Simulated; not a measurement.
Spin polarisation of the 5f6 shell in the plutonium ion Pu+. Start: [Rn] 5f(up 3, down 3) 7s(up 0.5, down 0.5); electrons of 5f are moved from spin down to spin up, other shells keep equal spins. Calculated with a radial shooting solver on a logarithmic mesh with Libxc functionals: non-relativistic Kohn-Sham, PBEsol, spin-polarised, spherical densities, point nucleus.

moment (Bohr magnetons)	E - E(0) (eV)	e(5f up) (eV)	e(5f down) (eV)	7s down minus up (eV)	6p down minus up (eV)	6s down minus up (eV)
0	0.000	-13.900	-13.900	0.000	0.000	0.000
1	-0.141	-14.172	-13.607	0.041	0.329	0.415
2	-0.565	-14.423	-13.292	0.082	0.658	0.831
3	-1.273	-14.654	-12.955	0.124	0.989	1.249
4	-2.264	-14.863	-12.596	0.166	1.323	1.671
5	-3.540	-15.049	-12.212	0.210	1.660	2.097
6	-5.102	-15.213	-11.803	0.254	2.001	2.528

At moment 6 the spin-polarisation energy is -5.102 eV and the 5f exchange splitting 3.410 eV, that is 0.568 eV per Bohr magneton; E = -I m^2/4 would give I = 0.567 eV.

Timing: 7 timed runs behind this took 0.35 to 0.38 s of wall time each (median 0.37 s), on one thread (processor not recorded).
